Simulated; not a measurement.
Results of a calculation; reference values are marked as such.
Valence configurations of Md II (all share [Rn]). Level of theory: scalar-relativistic Kohn-Sham, PBE, spin-polarised, spherical densities, point nucleus; open shells are filled with parallel spins first (spin-orbit coupling, left out, can overturn this in heavy ions) (a radial shooting solver on a logarithmic mesh with Libxc functionals). Energies are relative to 5f13 7s1; eigenvalues in eV for spin up.

valence           E (eV)  moment (Bohr magnetons)    e(5f)    e(6d)   e(7p)    e(7s)
5f13 7s1           0.000                        2  -12.588        -       -  -10.032
5f13.5 7s0.5      -0.561                        1   -9.657        -       -   -9.107
5f11 7s1 7p2      24.731                        6  -29.167        -  -8.734  -15.242
5f10 6d1 7s1 7p2  39.730                        8  -34.516  -15.238  -9.011  -16.071
5f14              -0.327                        0   -6.969        -       -        -
5f10.5 7s1 7p2.5  34.767                        7  -33.485        -  -9.427  -16.408
5f12.5 7s1.5       1.850                        2  -15.723        -       -  -10.654
5f10.5 7s1.5 7p2  32.162                        6  -32.781        -  -9.018  -15.835
5f13 6d1           3.636                        2  -11.779   -5.944       -        -
5f12.5 6d1 7s0.5   4.845                        3  -14.635   -6.957       -  -10.395

NIST lists [Rn] 5f13 7s1 as the ground configuration; this level of theory puts 5f13.5 7s0.5 lower, by 0.561 eV. The energies are those of spherical high-spin densities, not of single terms.

Timing: 10 timed runs behind this took 0.39 to 0.45 s of wall time each (median 0.41 s), on one thread (processor not recorded).
